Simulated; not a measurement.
The structure below was handed to an optimiser as a first guess. [TiCl3(OH)]+ (intended: bonds Ti1–Cl2, Ti1–Cl3, Ti1–Cl4, Ti1–O5, O5–H6), every atom displaced at random, sigma 0.10 A.

```xyz
6

Ti     0.2255    -0.1314    -0.0151
Cl     1.9473     1.1382    -0.7085
Cl     0.8809    -0.7852     1.9895
Cl     0.2146    -1.7520    -1.3847
O     -1.2797     0.5971     0.0415
H     -1.9885     0.9333     0.0774
```
Charge +1, spin multiplicity 2.

Calculation: PBE/def2-TZVP, unrestricted.

After 17 energy evaluations the energy has fallen by 1.56 eV and the intended bonds are there. The end point (Cs): minimum.

Final geometry:
```xyz
6

Ti     0.1706    -0.2104    -0.1021
Cl     2.0438     1.0639    -0.2901
Cl     1.2704    -0.5968     1.8495
Cl     0.0526    -1.8803    -1.4398
O     -1.3028     0.6808     0.0575
H     -2.2345     0.9428    -0.0749
```

At the end point <S²> = 0.76. The multiplicity was held at 2; other spin states were not compared, and one may lie lower. Bonds are judged by distance (1.2 times the sum of covalent radii, 1.32 for bridging hydrogen, 1.5 where pieces are held stiffly; atoms across a flat four-ring of two O, N, S or halogen bridges, and doubly bridged s-block atoms, are not joined).
